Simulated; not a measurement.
Results of a calculation; reference values are marked as such.
All-electron atom: Th LXIX in [Ar] 3d4 (the NIST ground configuration). Level of theory: scalar-relativistic Kohn-Sham, SCAN, spin-polarised, spherical densities, finite nucleus; open shells are filled with parallel spins first (spin-orbit coupling, left out, can overturn this in heavy ions); meta-GGA in the generalised Kohn-Sham scheme; Fermi nuclear charge, rms radius 5.7848 fm (a radial shooting solver on a logarithmic mesh with Libxc functionals).

Radial electron density D(r) = 4 pi r^2 rho(r):

r (bohr),D(r) (e/bohr),spin D(r)
0.0009499,18.25,-0.000687
0.001179,24.28,-0.000908
0.001463,31.96,-0.00118
0.001816,41.53,-0.00152
0.002254,53.12,-0.00192
0.002797,66.62,-0.00236
0.003472,81.58,-0.00282
0.004274,96.43,-0.00321
0.005305,110.8,-0.00343
0.006584,122.0,-0.00318
0.008171,128.0,-0.00167
0.01014,127.5,0.00328
0.01259,121.5,0.0182
0.01562,114.3,0.0617
0.01939,112.5,0.181
0.02406,122.1,0.496
0.02963,141.3,1.22
0.03677,160.7,2.88
0.04563,162.7,6.19
0.05664,139.5,11.9
0.07029,106.1,19.9
0.08724,89.86,28.3
0.1083,97.40,32.9
0.1344,101.2,29.8
0.1668,76.61,19.8
0.2053,38.59,9.34
0.2548,11.25,2.70
0.3163,1.746,0.440
0.3925,0.1267,0.0352
0.4872,0.003649,0.00116

D(r) has 3 maxima, at r = 0.00892, 0.0418, 0.126 bohr, and minima at 0.0182, 0.0886 bohr, inside which lie 1.87, 10.90 electrons.

Cost: the calculation behind this took 0.18 s (wall time) on one thread (processor not recorded).
